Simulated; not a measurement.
`C#[C][Ga]([F])[F]` and `C[Se][Ga]([F])[F]` differ in one atom or group.

PBE0-D4/def2-TZVP geometries, multiplicity 1. Each molecule was computed in one conformer, which needn't be the lowest.

Scalar relativity is left out up to krypton.

```
                                      property  `C#[C][Ga]([F])[F]`
         HOMO energy (ωB97M-V/def2-TZVPP) / eV               -11.43
             LUMO energy (PBE/def2-TZVPP) / eV                -2.59
            HOMO energy (PBE0/def2-TZVPP) / eV                -9.15
size of the dipole moment (PBE/def2-TZVPP) / D                 3.05
           LUMO energy (B3LYP/def2-TZVPP) / eV                -2.04
       HOMO–LUMO gap (ωB97M-V/def2-TZVPP) / eV                11.54
```

(1) Give the same properties after the change, and the shifts. (An estimate is asked.)

## Answers

(1) The calculation gave: 
| property | `C[Se][Ga]([F])[F]` | shift |
| --- | --- | --- |
| HOMO energy (ωB97M-V/def2-TZVPP) / eV | -9.70 | 1.73 |
| LUMO energy (PBE/def2-TZVPP) / eV | -2.44 | 0.15 |
| HOMO energy (PBE0/def2-TZVPP) / eV | -7.56 | 1.59 |
| size of the dipole moment (PBE/def2-TZVPP) / D | 3.29 | 0.24 |
| LUMO energy (B3LYP/def2-TZVPP) / eV | -1.88 | 0.16 |
| HOMO–LUMO gap (ωB97M-V/def2-TZVPP) / eV | 10.03 | -1.51 |

With PBE0 the HOMO rises by 1.59 eV and the LUMO rises by 0.23 eV, so the gap narrows by about 1.36 eV. PBE moves the HOMO by 1.48 eV and ωB97M-V by 1.73 eV. The zero-point energy changes by 51.1 kJ/mol with +6 modes. Dipoles are sizes alone; their direction can turn.

B3LYP here is the variant with VWN-RPA as its local correlation; programs differ in this.

Spin–orbit coupling is left out; it splits and shifts lone-pair levels of the heavy atoms by tenths of an eV.

Positive LUMOs are unbound, so they and the gaps depend on the basis.

Wall times of runs on species here (6 to 8 atoms): PBE0-D4/def2-TZVPP single point (2 runs), 2.1 to 4.6 s each; B97M-V/def2-TZVPP single point (2 runs), 6 to 13 s each; wB97M-V/def2-TZVPP single point (2 runs), 8 to 16 s each; PBE0-D4/def2-TZVP relaxation (2 runs), 21 to 43 s each; PBE0-D4/def2-TZVP vibrational analysis (2 runs), 70 s to 3 min each. They ran on 4 threads of Arm Neoverse V1 (where recorded). Some hosts were shared, and the program was a development build.
